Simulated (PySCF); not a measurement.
A GIAO shielding run with PySCF 2.14.0 with density-fitted response routines (density fitting, scalar relativity only through the core potential, gas phase) on `[H][Zr+]1234([H])([H])<-[cH]5[cH]->1[cH]->2[c-]->3(C)[cH]->45`, C₆H₁₀Zr:

```
$ OMP_NUM_THREADS=1 python probes_run.py task.json out

{"job": {"kind": "nmr", "xc": "wB97X-D", "basis": {"default": "pcSseg-1", "Zr": "def2-TZVP"}, "pop": false}, "charge": 0, "multiplicity": 1}
Zr    -0.299404    -0.438918    -1.573983
C      0.359052     0.504766     0.622914
C      1.247971     1.704315     0.667396
C     -1.060885     0.510533     0.578031
C     -1.507716    -0.834240     0.531976
C     -0.372478    -1.676295     0.554689
C      0.779702    -0.851246     0.609170
H      2.217894     1.499145     0.192579
H      1.439705     2.001555     1.711424
H      0.787211     2.563314     0.158413
H     -1.691688     1.397573     0.580870
H     -2.544009    -1.164505     0.462464
H     -0.386558    -2.764504     0.513911
H      1.814524    -1.189234     0.634544
H      1.521783    -0.448504    -1.978187
H     -1.146015     1.157209    -2.039888
H     -1.187631    -1.971565    -2.166064
```

Hardware: 1 thread of an Arm Neoverse V1, shared host. The job also computes ring-centre shieldings.

(1) How large is the calculation?

(2) How long does it take, and how much memory does it need?

(3) And these other runs on the same molecule and hardware: GIAO shielding at PBE0/pcSseg-1 (def2-TZVP on Zr)?

Results:

(1) 58 electrons, 192 basis functions and 1037 auxiliary functions.

(2) 39 s of wall time, with 16 SCF cycles and 7 response iterations; peak memory 1.1 GiB. Times on a shared host scatter by some tens of per cent.

(3) PBE0/pcSseg-1 (def2-TZVP on Zr): 192 functions, 40 s.
